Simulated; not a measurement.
Input (B97M-V/def2-TZVP):

Input:
```yaml
crystal:
  periodic: [false, false, false]
  atoms:
    - {symbol: Lu, position_ang: [-0.03571797, 0.06494287, 0.15330214]}
    - {symbol: F, position_ang: [-1.52786790, -1.18719848, -0.35040668]}
    - {symbol: F, position_ang: [0.09492039, 1.59234282, -1.14979992]}
    - {symbol: F, position_ang: [1.71472258, -0.91747144, 0.29082303]}
basis:
  gaussian:
    orbitals: def2-TZVP
hamiltonian:
  xc: {name: B97M-V}
total_charge: -1
magnetization: {spin_polarized: true, initial_magnetization: 1}
output: {forces: true}
```

End of the output:

```
integrals: 0.15 GiB planned
1222 factors; their error is unknown
mean field: 1.24 GiB planned
mean field evaluation 1: about -41759.2601 eV, gradient 4.4e1 eV
mean field evaluation 2: about -41749.8212 eV, gradient 1.2e2 eV
mean field evaluation 4: about -41760.7754 eV, gradient 2.2e0 eV
mean field evaluation 8: about -41760.7903 eV, gradient 8.3e-2 eV
mean field evaluation 16: about -41760.7903 eV, gradient 6.9e-5 eV
mean field -41760.79028442 eV, -1534.6807364723 hartree, gradient 6.9e-5 eV, S^2 0.751506; 0 other end points of the search recorded, 0 dependent functions left out
the calculation of the forces begins
reference -41760.79037751 eV, -1534.6807398929 hartree; 36, 35 occupied and 153, 154 virtual orbitals, 1222 factors
Total energy: -41760.79037751 eV, -1534.6807398929 hartree
Atom 0 at    -0.035718     0.064943     0.153302 Å, force     0.108029    -0.196512    -0.463823 eV/Å
Atom 1 at    -1.527868    -1.187198    -0.350407 Å, force     0.321781     0.289746     0.142985 eV/Å
Atom 2 at     0.094920     1.592343    -1.149800 Å, force    -0.036196    -0.323518     0.319359 eV/Å
Atom 3 at     1.714723    -0.917471     0.290823 Å, force    -0.393613     0.230284     0.001479 eV/Å
Dipole moment:     0.011349    -0.020636    -0.048713 e Å
```

The spin state was set by rule; other spins were not relaxed.
